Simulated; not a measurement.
Program: an electronic-structure code.

Input:

```yaml
crystal:
  periodic: [false, false, false]
  atoms:
    - { symbol: Si, position_ang: [-0.866749, -0.975726, -0.350395] }
    - { symbol: H, position_ang: [0.410069, -1.688301, -0.294402] }
    - { symbol: F, position_ang: [-2.038838, -1.990634, -0.758571] }
    - { symbol: F, position_ang: [-1.263817, -0.33903, 1.06975] }
    - { symbol: F, position_ang: [-0.852757, 0.198567, -1.446185] }
    - { symbol: H, position_ang: [1.857902, 0.553348, 0.4536] }
    - { symbol: "N", position_ang: [1.31327, 1.41274, 0.515089] }
    - { symbol: H, position_ang: [0.573299, 1.26375, 1.199762] }
    - { symbol: H, position_ang: [0.867723, 1.565287, -0.388648] }
magnetization:
  spin_polarized: true
basis:
  gaussian: { orbitals: def2-SVP }
hamiltonian:
  xc: b3lyp
  dispersion: d4
neb:
  order_check: false
  images: 5
  f_tol: 0.5
  max_iterations: 8
  final_atoms:
    - { symbol: Si, position_ang: [-0.866749, -0.975726, -0.350395] }
    - { symbol: H, position_ang: [0.410069, -1.688301, -0.294402] }
    - { symbol: F, position_ang: [-2.038838, -1.990634, -0.758571] }
    - { symbol: F, position_ang: [-1.263817, -0.33903, 1.06975] }
    - { symbol: F, position_ang: [-0.852757, 0.198567, -1.446185] }
    - { symbol: H, position_ang: [1.857902, 0.553348, 0.4536] }
    - { symbol: "N", position_ang: [1.31327, 1.41274, 0.515089] }
    - { symbol: H, position_ang: [0.573299, 1.26375, 1.199762] }
    - { symbol: H, position_ang: [0.867723, 1.565287, -0.388648] }
  initial_path: idpp
```

Run as:

```bash
$ dft run input.yaml --threads 2 --pin off --max-ram 3072MiB --backend cpu --events-out ev --progress --plain --runs-dir out
```

Question: Does this input run?

Answer: The input was rejected before any iteration.

```
Error: invalid value for `neb.final_atoms`: is identical to crystal.atoms — the two endpoints must differ for a path to exist
```

Time and hardware: the B3LYP-D4/def2-SVP path search behind this (9 atoms in its input) lasted 0.02 s of wall time on 2 threads of Intel Xeon Platinum 8375C (Ice Lake). The host was shared, and the program was a development build.
